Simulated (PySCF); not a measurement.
## Shifts of the heteroatoms

Numbering as in the mapped SMILES `[CH3:1][CH2:2][O:3]/[C:4](=[CH:5]/[SiH3:6])[SiH2:7][CH2:8][Cl:9]`; H(Xn) means a hydrogen on atom n.

Theoretical values (PySCF): PBE0/pcSseg-1 with gauge-including orbitals, geometry: GFN2-xTB. No solvent, a single conformation, averaged over atoms made equivalent by symmetry, fast rotation or ring inversion, no relativistic terms.

(1) What are the ²⁹Si shifts?

(2) Where does ¹⁷O resonate?

Answers

(1) 
| atoms | environment | σ (ppm) | δ (ppm) |
| --- | --- | --- | --- |
| Si7 | silicon bonded to 2 C, 2 H | 399.1 | -48.1 |
| Si6 | silicon bonded to C, 3 H | 432.1 | -75.2 |

Shieldings were converted by a linear fit to measured shifts: ²⁹Si (scatter 8.9 ppm rms, 25.8 ppm with the 6 outliers that the fit left out vs TMS, solution or neat liquid). A few per cent of atoms miss by over 2 rms, more outside the fitted compound classes.

On a 300 MHz spectrometer ²⁹Si resonates near 59.6 MHz, so 1 ppm is 59.6 Hz.

(2) 
| atoms | environment | σ (ppm) | δ (ppm) |
| --- | --- | --- | --- |
| O3 | ether oxygen | 153.4 | 127.0 |

Shieldings were converted by a linear fit to measured shifts: ¹⁷O (scatter 10.7 ppm rms, 12.2 ppm with the 3 outliers that the fit left out vs liquid water, solution or neat liquid). A few per cent of atoms miss by over 2 rms, more outside the fitted compound classes.

On a 500 MHz spectrometer ¹⁷O resonates near 67.8 MHz, so 1 ppm is 67.8 Hz.

Run time: the PBE0/pcSseg-1 NMR shielding run behind this (22 atoms in its input) took 1.9 min on one thread of Arm Neoverse N1, with a peak memory of 1 GiB. The host was shared, so the time is rough.
